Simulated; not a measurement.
Al2(mu-Br)2(H)4 (Al2Br2H4), SMILES [AlH2][Br].[AlH2][Br] (of the two monomers; the molecule is their bridged dimer), neutral, multiplicity 1.

Geometry optimised at PBE0-D3(BJ)/def2-SVP. The isomer is the one that the SMILES or the coordinates give; other isomers of the formula were not compared.

Two levels are set side by side: PBE/def2-TZVPD and CAM-B3LYP/def2-TZVPD. Energy differences of separate SCF runs at the same geometry; the states with an electron removed or added have multiplicity 2 and 2. Differences are taken from unrounded values.

```
quantity                           CAM-B3LYP   PBE  PBE minus CAM-B3LYP
---------------------------------  ---------  ----  -------------------
vertical ionisation energy (eV)        10.40  9.42                -0.98
vertical singlet–triplet gap (eV)       6.36  4.99                -1.37
```
